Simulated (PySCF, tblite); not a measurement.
Isomers of C7H12N2. Method: GFN2-xTB as coded in tblite; computed harmonic values from a numerical Hessian at the method's own geometry, unscaled. The method is semi-empirical: single wavenumbers can be off by several per cent or more. One conformer each.

Electronic energies: PBE0/pcSseg-1 single points on the GFN2-xTB geometries (PySCF, gas phase).

| SMILES | electronic energy, lowest = 0 (kcal/mol) |
| --- | --- |
| CC(C)(C)c1cn[nH]c1 | 3.9 |
| C=CCN1C[C@@H](C)C=N1 | 40.6 |
| Cc1ccnn1C(C)C | 0.0 |
| C=C[C@H]1CN(C)N=C1C | 36.0 |
| C=C/C(C)=N/N=C\CC | 46.4 |
| CC[C@H](C)n1cccn1 | 3.0 |
| C=CN1CCC(CC)=N1 | 28.7 |
| CC(C)/N=C/C#CCN | 54.4 |

How do GFN2-xTB zero-point energies change the relative energies?

```json
{"SMILES": "Cc1ccnn1C(C)C", "ZPE (kcal/mol)": "112.9", "of it from modes above 1550 cm⁻¹": "54.6", "electronic (kcal/mol)": "0.0", "with ZPE, lowest = 0 (kcal/mol)": "0.0", "lowest mode (cm⁻¹)": "15", "rings": "1"}
{"SMILES": "CC[C@H](C)n1cccn1", "ZPE (kcal/mol)": "113.4", "of it from modes above 1550 cm⁻¹": "52.4", "electronic (kcal/mol)": "3.0", "with ZPE, lowest = 0 (kcal/mol)": "3.5", "lowest mode (cm⁻¹)": "34", "rings": "1"}
{"SMILES": "CC(C)(C)c1cn[nH]c1", "ZPE (kcal/mol)": "113.3", "of it from modes above 1550 cm⁻¹": "55.3", "electronic (kcal/mol)": "3.9", "with ZPE, lowest = 0 (kcal/mol)": "4.3", "lowest mode (cm⁻¹)": "30", "rings": "1"}
{"SMILES": "C=CN1CCC(CC)=N1", "ZPE (kcal/mol)": "112.1", "of it from modes above 1550 cm⁻¹": "56.7", "electronic (kcal/mol)": "28.7", "with ZPE, lowest = 0 (kcal/mol)": "27.9", "lowest mode (cm⁻¹)": "39", "rings": "1"}
{"SMILES": "C=C[C@H]1CN(C)N=C1C", "ZPE (kcal/mol)": "111.4", "of it from modes above 1550 cm⁻¹": "56.4", "electronic (kcal/mol)": "36.0", "with ZPE, lowest = 0 (kcal/mol)": "34.5", "lowest mode (cm⁻¹)": "62", "rings": "1"}
{"SMILES": "C=CCN1C[C@@H](C)C=N1", "ZPE (kcal/mol)": "111.9", "of it from modes above 1550 cm⁻¹": "56.6", "electronic (kcal/mol)": "40.6", "with ZPE, lowest = 0 (kcal/mol)": "39.6", "lowest mode (cm⁻¹)": "42", "rings": "1"}
{"SMILES": "C=C/C(C)=N/N=C\\CC", "ZPE (kcal/mol)": "110.3", "of it from modes above 1550 cm⁻¹": "59.4", "electronic (kcal/mol)": "46.4", "with ZPE, lowest = 0 (kcal/mol)": "43.8", "lowest mode (cm⁻¹)": "26", "rings": "0"}
{"SMILES": "CC(C)/N=C/C#CCN", "ZPE (kcal/mol)": "110.3", "of it from modes above 1550 cm⁻¹": "60.1", "electronic (kcal/mol)": "54.4", "with ZPE, lowest = 0 (kcal/mol)": "51.9", "lowest mode (cm⁻¹)": "19", "rings": "0"}
```

The zero-point energies span 3.1 kcal/mol, from `C=C/C(C)=N/N=C\CC` to `CC[C@H](C)n1cccn1`. The order is unchanged.

And how do the electronic energies of GFN2-xTB itself compare?

`Cc1ccnn1C(C)C` 0.0; `CC[C@H](C)n1cccn1` 3.7; `CC(C)(C)c1cn[nH]c1` 7.8; `C=CN1CCC(CC)=N1` 26.1; `C=C[C@H]1CN(C)N=C1C` 34.1; `C=CCN1C[C@@H](C)C=N1` 38.4; `C=C/C(C)=N/N=C\CC` 48.1; `CC(C)/N=C/C#CCN` 65.3 kcal/mol, lowest = 0. Against the energies above, taken from the same isomer `Cc1ccnn1C(C)C`, the largest difference is 10.9 kcal/mol.

What do entropy and thermal enthalpy add at 298.15 K and 1 bar (rigid rotor, harmonic oscillator, one conformer each)?

| SMILES | point group | symmetry number | S (cal/(mol K)) | H − H(0) (kcal/mol) | ZPE + H − H(0) − TS (kcal/mol) |
| --- | --- | --- | --- | --- | --- |
| CC[C@H](C)n1cccn1 | C1 | 1 | 95.6 | 6.49 | 91.4 |
| CC(C)(C)c1cn[nH]c1 | Cs | 1 | 94.4 | 6.52 | 91.7 |
| C=CN1CCC(CC)=N1 | C1 | 1 | 97.4 | 6.75 | 89.8 |
| C=C[C@H]1CN(C)N=C1C | C1 | 1 | 97.7 | 6.90 | 89.1 |
| C=CCN1C[C@@H](C)C=N1 | C1 | 1 | 97.1 | 6.62 | 89.6 |
| C=C/C(C)=N/N=C\CC | C1 | 1 | 104.7 | 7.54 | 86.6 |

Not tabulated: `Cc1ccnn1C(C)C` (lowest mode only 15 cm⁻¹); `CC(C)/N=C/C#CCN` (lowest mode only 18 cm⁻¹).

Wall time of the runs with 21 atoms in the input, where recorded: PBE0/pcSseg-1 NMR shielding in PySCF (8 runs), 37 s to 1.8 min each. They ran on one thread of Arm Neoverse N1 or Arm Neoverse V1 (where recorded). Some hosts were shared with other jobs.
